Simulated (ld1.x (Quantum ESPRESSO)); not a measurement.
# PBE ultrasoft dataset for W (Z = 74), scalar-relativistic all-electron reference.

Input for ld1.x (Quantum ESPRESSO) 7.5:

```
&input
   title='W', zed=74., rel=1, dft='PBE', iswitch=3,
   config='[Xe] 4f14 5d4 6s2 6p0',
   nld=3, rlderiv=2.85, eminld=-5.0, emaxld=5.0, deld=0.02
 /
 &inputp
   pseudotype=3, tm=.true., lloc=-1, rcloc=2.05,
   nlcc=.true.,
   which_augfun='PSQ', rmatch_augfun_nc=.true.,
   file_pseudopw='W.UPF', file_wfcaegen='ae.wfc', file_wfcncgen='nc.wfc', file_beta='beta', file_chi='chi', file_wfcusgen='us.wfc'
 /
6
6S  1  0   2.00   0.00  2.10  2.60  0.0
6S  1  0   0.00  -0.10  2.10  2.60  0.0
5P  2  1   6.00   0.00  1.85  2.20  0.0
6P  3  1   0.00   0.00  1.85  2.20  0.0
5D  3  2   4.00   0.00  1.45  1.85  0.0
5D  3  2   0.00   0.25  1.45  1.85  0.0
 &test
   configts(1)='5p6 5d4 6s2 6p0'
 /
```

Command:

```bash
ld1.x < W.in > W.out
```

Output (shortened: banner, matrices, multipoles, cross overlaps and the repeated all-electron block are left out):

```
Program LD1 v.7.5
     --------------------------- All-electron run ----------------------------

     W
     scalar relativistic calculation

     atomic number is 74.00
     dft =PBE   lsd =0 sic =0 latt =0  beta=0.20 tr2=1.0E-14
     Exchange-correlation= PBE
                           (   1   4   3   4   0   0   0)
     mesh =1273 r(mesh) =  99.08072 a.u. xmin = -7.00 dx = 0.01250
     1 Ry =  13.60569312 eV, c = 137.03599908

     n l     nl                  e(Ry)          e(Ha)          e(eV)
     1 0     1S 1( 2.00)     -5108.0325     -2554.0163    -69498.3227
     2 0     2S 1( 2.00)      -881.6250      -440.8125    -11995.1197
     2 1     2P 1( 6.00)      -770.9375      -385.4687    -10489.1389
     3 0     3S 1( 2.00)      -203.0444      -101.5222     -2762.5605
     3 1     3P 1( 6.00)      -170.2715       -85.1358     -2316.6624
     4 0     4S 1( 2.00)       -41.8880       -20.9440      -569.9155
     4 1     4P 1( 6.00)       -31.1402       -15.5701      -423.6836
     3 2     3D 1(10.00)      -132.6048       -66.3024     -1804.1802
     5 0     5S 1( 2.00)        -5.8117        -2.9059       -79.0726
     5 1     5P 1( 6.00)        -3.1753        -1.5876       -43.2016
     4 2     4D 1(10.00)       -17.5243        -8.7621      -238.4301
     4 3     4F 1(14.00)        -2.4407        -1.2203       -33.2069
     5 2     5D 1( 4.00)        -0.3293        -0.1646        -4.4800
     6 0     6S 1( 2.00)        -0.4199        -0.2099        -5.7127
     6 1     6P 1( 0.00)        -0.1001        -0.0500        -1.3613

     final scf error:  6.9E-15 reached in  30 iterations

     Etot =  -32285.036163 Ry,  -16142.518081 Ha, -439260.294494 eV

     Ekin =   35580.599384 Ry,   17790.299692 Ha,  484098.716355 eV
     Encl =  -79832.739882 Ry,  -39916.369941 Ha,-1086179.759999 eV
     Eh   =   12612.479938 Ry,    6306.239969 Ha,  171601.531560 eV
     Exc  =    -645.375604 Ry,    -322.687802 Ha,   -8780.782411 eV

     normalization and overlap integrals

     s(1S/1S) =  1.000000  <r> =   0.0183  <r2> =    0.0005  r(max) =   0.0115
     s(2S/2S) =  1.000000  <r> =   0.0776  <r2> =    0.0071  r(max) =   0.0653
     s(2P/2P) =  1.000000  <r> =   0.0694  <r2> =    0.0059  r(max) =   0.0541
     s(3S/3S) =  1.000000  <r> =   0.2010  <r2> =    0.0462  r(max) =   0.1842
     s(3P/3P) =  1.000000  <r> =   0.2013  <r2> =    0.0470  r(max) =   0.1842
     s(4S/4S) =  1.000000  <r> =   0.4495  <r2> =    0.2281  r(max) =   0.4204
     s(4P/4P) =  1.000000  <r> =   0.4780  <r2> =    0.2599  r(max) =   0.4419
     s(3D/3D) =  1.000000  <r> =   0.1824  <r2> =    0.0390  r(max) =   0.1490
     s(5S/5S) =  1.000000  <r> =   1.0670  <r2> =    1.2795  r(max) =   0.9593
     s(5P/5P) =  1.000000  <r> =   1.2493  <r2> =    1.7716  r(max) =   1.0870
     s(4D/4D) =  1.000000  <r> =   0.5113  <r2> =    0.3030  r(max) =   0.4531
     s(4F/4F) =  1.000000  <r> =   0.6078  <r2> =    0.4644  r(max) =   0.4310
     s(5D/5D) =  1.000000  <r> =   2.0741  <r2> =    5.2814  r(max) =   1.4858
     s(6S/6S) =  1.000000  <r> =   3.1762  <r2> =   11.5366  r(max) =   2.6736
     s(6P/6P) =  1.000000  <r> =   4.8422  <r2> =   27.6044  r(max) =   3.7469

     ------------------------ End of All-electron run ------------------------

     --------------------- Generating US pseudopotential ---------------------

      Generating local potential from pseudized AE potential:
      Matching radius rcloc =   2.0500

      Local pseudo, rcloc= 2.056 Estimated cut-off energy=     5.93 Ry

      Computing core charge for nlcc:

       r > 0.92 : true rho core
       r < 0.92 : rho core = a sin(br)/r    a=  26.47  b=   2.81

      Integrated core pseudo-charge :  12.81
      Wfc-us  6S rcutus= 2.575  Estimated cut-off energy=     6.61 Ry
      Wfc-us  6S rcutus= 2.575  Estimated cut-off energy=     7.05 Ry
      Wfc-us  5P rcutus= 2.217  Estimated cut-off energy=    17.78 Ry
      Wfc-us  6P rcutus= 2.217  Estimated cut-off energy=    33.26 Ry
      Wfc-us  5D rcutus= 1.861  Estimated cut-off energy=    32.75 Ry
      Wfc-us  5D rcutus= 1.861  Estimated cut-off energy=    34.40 Ry

     Q pseudized with Bessel functions
     Expected ecutrho=     175.5305 due to l1=  2   l2=  2

     ------------------- End of pseudopotential generation -------------------

     Computing logarithmic derivative in   2.86396
     Computing logarithmic derivative in   2.86396
     Computing the partial wave expansion
     R is outside the sphere for l=    0 j= 0.00
     R is outside the sphere for l=    0 j= 0.00
     R is outside the sphere for l=    1 j= 0.00
     R is outside the sphere for l=    1 j= 0.00
     R is outside the sphere for l=    2 j= 0.00
     R is outside the sphere for l=    2 j= 0.00

     ---------------------- Testing the pseudopotential ----------------------

     W
     scalar relativistic calculation

     atomic number is 74.00   valence charge is 12.00
     dft =PBE   lsd =0 sic =0 latt =0  beta=0.20 tr2=1.0E-14
     mesh =1273 r(mesh) =  99.08072 xmin = -7.00 dx = 0.01250

     n l     nl             e AE (Ry)        e PS (Ry)    De AE-PS (Ry)
     2 1     5P   1( 6.00)       -3.17526       -3.17526       -0.00000
     3 2     5D   1( 4.00)       -0.32927       -0.32928        0.00000
     1 0     6S   1( 2.00)       -0.41988       -0.41988        0.00000
     3 1     6P   1( 0.00)       -0.10005       -0.10005       -0.00000

     eps = 1.2E-17  iter =  4

     Etot =  -32285.036163 Ry,  -16142.518081 Ha, -439260.294494 eV
     Etotps =  -119.522652 Ry,     -59.761326 Ha,   -1626.188521 eV

     Ekin =      25.746324 Ry,      12.873162 Ha,     350.296587 eV
     Encl =    -181.842100 Ry,     -90.921050 Ha,   -2474.087807 eV
     Ehrt =      74.197725 Ry,      37.098862 Ha,    1009.511473 eV
     Ecxc =     -42.248382 Ry,     -21.124191 Ha,    -574.818526 eV
     (Ecc =     -26.151788 Ry,     -13.075894 Ha,    -355.813204 eV)
     Epseu=       4.623781 Ry,       2.311891 Ha,      62.909751 eV

     ---------------------- End of pseudopotential test ----------------------
```

Note: ghost state, extra bound levels that the all-electron valence spectrum of the same l lacks: s at -26.6 eV (p not tested). A true bound ghost makes a file unfit for plane-wave use. Its overlap operator is not positive definite in a basis up to 400 Ry (lowest eigenvalue p -6.13), so the file is unfit for use: the generalised eigenproblem breaks down once the basis is large enough, and its test numbers describe a broken file.

Generation and configuration tests took about 1.8 s on one core of a shared server CPU.
